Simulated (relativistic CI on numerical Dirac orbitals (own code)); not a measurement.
## What each ingredient does to the levels of Md⁹⁶⁺

Base calculation: Dirac-Coulomb-Breit CI, separate exchange-only KLI orbitals for each configuration, model QED, unscaled Slater integrals.

Configurations in the expansion (outside the closed core 1s2): 2s²2p, 2s2p², 2p³, 2s²3s, 2s²3p, 2s²3d, 2p²3s, 2p²3p, 2p²3d, 2s2p3s, 2s2p3p, 2s2p3d, 2s²4s, 2s²4p, 2s²4d, 2s²4f. Levels of other configurations are missing.

Variants: (1) QED terms removed; (2) one mean potential for all configurations. Shifts of the energy above 2s²2p ²P°1/2, in eV, for the lowest level and the first level of each name with at least 55 % of one term (blank where a level changes its place among those of its configuration and J or its character, or is not in the variant):

```csv
Level,Base,Δ(1),Δ(2)
2s²2p ²P°1/2,0.0,0.0,0.0
2s²2p ²P°3/2,6546.0,+3.3,+0.3
2s2p² ⁴P3/2,6885.7,+54.8,+0.5
2s2p² ²D5/2,6926.9,+54.8,+0.5
2s2p² ²D3/2,7052.2,+54.9,+0.5
2s2p² ²P1/2,7054.8,+54.9,+0.5
2s2p² ⁴P5/2,13454.2,+57.2,+0.5
2s2p² ²S1/2,13628.5,+57.3,+0.5
2s2p² ²P3/2,13629.8,+57.4,+0.5
2p³ ⁴S°3/2,14004.8,+109.9,+1.1
2p³ ²D°5/2,14022.1,+109.9,+1.1
2p³ ²P°1/2,14120.2,+109.9,+1.1
2s²3s ²S1/2,23055.2,-1.4,-1.5
2s²3p ²P°1/2,23204.3,+14.7,-1.1
```

At this charge energies of transitions that change n are usually good to better than 1 %, and those within a shell (Δn = 0) to a few per cent.

Ionisation energy from the two ground configurations alone: base 40133.7 eV; QED terms removed 40151.3 eV. The NIST ASD value (theoretical) is 40100 eV.

LS names give the leading component of a level, which can be under half, so a name can repeat, a term be missing and a line seem to break the LS rules.

Time and hardware: 3 timed runs behind this took 0.22 to 0.55 s of wall time each, on one thread (processor not recorded).
